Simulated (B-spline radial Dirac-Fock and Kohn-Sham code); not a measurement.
Dipole and non-dipole photoemission parameters of Sg 5p1/2

System: neutral seaborgium, configuration [Rn] 5f14 6d4 7s2 (predicted ground configuration); threshold 499.1 eV (orbital energy of the model). Method: Dirac-Hartree-Slater photoionisation with a Latter tail; cross sections with all multipoles, angular parameters from the dipole term and its interference with E2. Computed with a radial finite-basis atomic code.

Input file task.json (cfg lists n, l and occupation; rrms is the nuclear radius in fm):

```json
{"items": [{
  "Z": 106,
  "q": 0,
  "cfg": [[1, 0, 2], [2, 0, 2], [2, 1, 6], [3, 0, 2], [3, 1, 6], [3, 2, 10], [4, 0, 2], [4, 1, 6], [4, 2, 10], [4, 3, 14], [5, 0, 2], [5, 1, 6], [5, 2, 10], [5, 3, 14], [6, 0, 2], [6, 1, 6], [6, 2, 4], [7, 0, 2]],
  "A": 269,
  "rrms": 5.9666,
  "do": "xps",
  "hv": [51.4, 60, 74.2, 80, 111.0, 116.0, 125.0, 135.0, 163.0, 198.0, 199.0, 211.0, 213.0, 279.0, 460.0, 598.0, 1253.6, 1486.9, 2984.4, 4400.0, 5414.7, 6280.0, 7810.0, 9240.0, 9251.7, 10200.0, 13100.0, 13500.0, 15000]
}]}
```

Run with: `python xray2_run.py task.json out`

| hν (eV) | σ (kb) | β | γ | δ |
| --- | --- | --- | --- | --- |
| 598 | 46.5 | 1.197 | 0.597 | -0.015 |
| 1253.6 | 9.22 | 0.210 | 0.498 | 0.045 |
| 1486.9 | 7.75 | 0.508 | 0.774 | 0.016 |
| 2984.4 | 4.02 | 1.407 | 0.833 | -0.035 |
| 4400 | 2.58 | 1.609 | 0.461 | -0.032 |
| 5414.7 | 1.97 | 1.665 | 0.271 | -0.029 |
| 6280 | 1.60 | 1.690 | 0.160 | -0.027 |
| 7810 | 1.16 | 1.709 | 0.054 | -0.024 |
| 9240 | 0.888 | 1.713 | 0.026 | -0.022 |
| 9251.7 | 0.886 | 1.713 | 0.026 | -0.022 |
| 10200 | ? | ? | ? | ? |
| 13100 | 0.492 | 1.696 | 0.137 | -0.018 |
| 13500 | 0.466 | 1.693 | 0.158 | -0.018 |
| 15000 | 0.384 | 1.682 | 0.242 | -0.016 |

**Question.** Give the values at 10200 eV.

**Answer.** σ = 0.756 kb, β = 1.711, γ = 0.034, δ = -0.021.
